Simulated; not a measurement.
cis-Ti(THF)2F4 (C₈H₁₆F₄O₂Ti). The state is a singlet with charge 0. Geometry PBE-D4/def2-SVP, basis def2-TZVP.

```xyz
31

C    -0.760   -0.455    2.099
C    -2.102   -0.923    2.658
C    -2.224   -2.329    2.054
C    -1.671   -2.118    0.648
C     0.004    1.242   -1.910
C     0.418    2.675   -2.236
C     1.931    2.633   -1.983
C     2.020    1.755   -0.738
F     2.790   -1.260   -1.273
F     1.329   -3.026    0.249
F     0.085   -1.553   -1.646
F     1.888   -0.495    1.159
O    -0.654   -1.096    0.803
O     0.922    0.817   -0.872
Ti    1.301   -1.352   -0.322
H    -0.684    0.639    1.945
H     0.100   -0.776    2.721
H    -2.124   -0.914    3.765
H    -2.927   -0.274    2.297
H    -1.584   -3.044    2.611
H    -3.259   -2.724    2.052
H    -1.191   -3.013    0.210
H    -2.443   -1.745   -0.060
H    -1.026    1.140   -1.516
H     0.110    0.556   -2.776
H     0.151    2.966   -3.271
H    -0.071    3.393   -1.544
H     2.451    2.142   -2.832
H     2.385    3.632   -1.835
H     2.957    1.174   -0.658
H     1.878    2.334    0.200
```

```json
{"run": "A", "HOMO (eV)": "-8.13", "LUMO (eV)": "-1.89"}
{"run": "B", "HOMO (eV)": "-6.50", "LUMO (eV)": "-2.81"}
{"run": "C", "HOMO (eV)": "-12.22", "LUMO (eV)": "2.71"}
{"run": "D", "HOMO (eV)": "-6.84", "LUMO (eV)": "-2.82"}
```

Single mean-field runs in def2-TZVP are fitted with def2-universal-jkfit.

**Question.** The runs used HF, PBE, PBE0, r2SCAN. Estimate which is which.

**Answer.** A PBE0 (25 % exact exchange); B PBE (0 % exact exchange); C HF (100 % exact exchange); D r2SCAN (0 % exact exchange). Exact exchange lowers occupied and raises empty levels; among semilocal functionals meta-GGAs tend to open the gap a little, and such runs are hard to tell apart. The gap grows from 3.69 eV (PBE) to 14.94 eV (HF).

Timing: 4 timed runs behind this (inputs of 31 atoms) took 6.5 to 11 s of wall time each, on one NVIDIA H100 GPU, with 2 threads of AMD EPYC 7R13. Among them: PBE-D4/def2-TZVP single point, 8 s. Launch command: `dft run in.yaml --threads 2 --pin off --events-out ev --progress --plain --max-ram 32768MiB --backend cuda --devices 0, --max-vram 18GiB`. The hosts and some GPUs were shared, so the times are rough. The program was a development build.
